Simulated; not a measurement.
Species: Pu21+. Configuration: [Xe] 4f14 5d5 (the NIST ground configuration).

All-electron calculation, non-relativistic Kohn-Sham, TPSS, spin-polarised, spherical densities, point nucleus; open shells are filled with parallel spins first (spin-orbit coupling, left out, can overturn this in heavy ions); meta-GGA in the generalised Kohn-Sham scheme; relativity is left out, which matters for an element this heavy. Program: a radial shooting solver on a logarithmic mesh with Libxc functionals.

Energy parts (Ry):
| part | energy |
|---|---|
| total | -53719.2822 |
| kinetic | 53710.3728 |
| electron-nucleus | -124895.5356 |
| Hartree | 18330.2153 |
| exchange-correlation | -864.3348 |

Orbitals (lengths in bohr, moments of r in powers of bohr):
orbital  occ.  eigenvalue (Ry)      <r^2>  <1/r>
1s up       1        -7759.491  0.0003454  93.46
1s down     1        -7759.492  0.0003454  93.46
2s up       1        -1380.009   0.005296  22.18
2s down     1        -1379.894   0.005295  22.18
2p up       3        -1336.917   0.003887  22.22
2p down     3        -1336.832   0.003887  22.22
3s up       1        -375.6114    0.03177  8.757
3s down     1        -375.5717    0.03176  8.758
3p up       3        -354.5259    0.02896  8.720
3p down     3        -354.4840    0.02895  8.721
3d up       5        -315.3246    0.02186  8.672
3d down     5        -315.2443    0.02186  8.672
4s up       1        -120.5580     0.1407  3.998
4s down     1        -120.5077     0.1407  3.996
4p up       3        -110.7306     0.1408  3.923
4p down     3        -110.6658     0.1407  3.921
4d up       5        -92.45868     0.1386  3.778
4d down     5        -92.36143     0.1384  3.778
4f up       7        -67.16027     0.1274  3.556
4f down     7        -67.04695     0.1269  3.559
5s up       1        -50.37601     0.5376  1.959
5s down     1        -49.79038     0.5367  1.965
5p up       3        -46.29638     0.5685  1.891
5p down     3        -45.70706     0.5684  1.895
5d up       5        -38.97522     0.6399  1.754
5d down     0        -38.39379     0.6424  1.754

The highest occupied level is 5d up at -530.28 eV. The spin density at the nucleus is -6.661 e/bohr^3 (1s -0.037, 2s -2.443, 3s -1.962, 4s 2.468, 5s -4.686). For comparison, the ionisation energy in NIST's Atomic Spectra Database is 532 eV (theoretical). In exact Kohn-Sham theory the highest level is minus the ionisation energy; the functional's error, spin-orbit coupling or QED terms that a run lacks, the filling of open shells and the uncertainty of a tabulated value can all part the two. The electron density at the nucleus is 6.001e+05 e/bohr^3. Spin moment in Bohr magnetons: 5. The density falls to 0.001 e/bohr^3 at r = 1.74 bohr. Virial ratio -V/T = 2.00017. Summed over all electrons, <r^2> = 12.47 bohr^2, which gives a Langevin (diamagnetic) susceptibility term of -9.87 x 10^-6 cm^3/mol.

The calculation behind this took 0.2 s of wall time on one thread (processor not recorded).
